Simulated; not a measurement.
`C=CC[SiH2]F`. Total charge 0; spin multiplicity 1.

```xyz
12

C    -0.6434    1.3638    1.2903
C    -0.3145    1.0697    0.0379
C     0.7956    0.1599   -0.3697
Si    0.0691   -1.5381   -0.6641
F     1.1703   -2.5078   -1.3125
H    -1.4875    2.0044    1.5153
H    -0.0749    0.9818    2.1327
H    -0.9207    1.4747   -0.7695
H     1.5574    0.0840    0.4114
H     1.2839    0.5061   -1.2854
H    -1.0734   -1.4610   -1.6082
H    -0.3618   -2.1376    0.6219
```

(1) List the harmonic frequencies (cm⁻¹, unscaled) at PBE0-D4/def2-TZVP. (Best estimate.)

(2) Is this a minimum?

(3) Give the ideal-gas thermochemistry at 298.15 K and 1 bar (rigid rotor, harmonic oscillator; point group C1, symmetry number 1).

## Answers

(1) Computed: 62, 78, 179, 275, 416, 513, 604, 729, 767, 842, 860, 912, 943, 949, 964, 1029, 1049, 1170, 1213, 1329, 1429, 1456, 1712, 2233, 2243, 3059, 3114, 3151, 3158, 3244.

(2) Yes, all 30 modes are real.

(3) Zero-point energy 237.3 kJ/mol; H(298) − E = 257.6 kJ/mol; entropy 342.3 J/(mol·K), of which translation 165.0, rotation 110.9, vibration 66.3; G(298) − E = 155.5 kJ/mol. Modes under 100 cm⁻¹ are hindered rotations or soft bends, so the harmonic entropy is rough.

Wall-clock times of runs on this molecule (12 atoms): PBE0-D4/def2-TZVP relaxation, 7.5 s; PBE0-D4/def2-TZVP vibrational analysis, 81 s. They ran on one NVIDIA H100 GPU, with 2 threads of AMD EPYC 7R13. The hosts and some GPUs were shared, so the times are rough. The program was a development build.
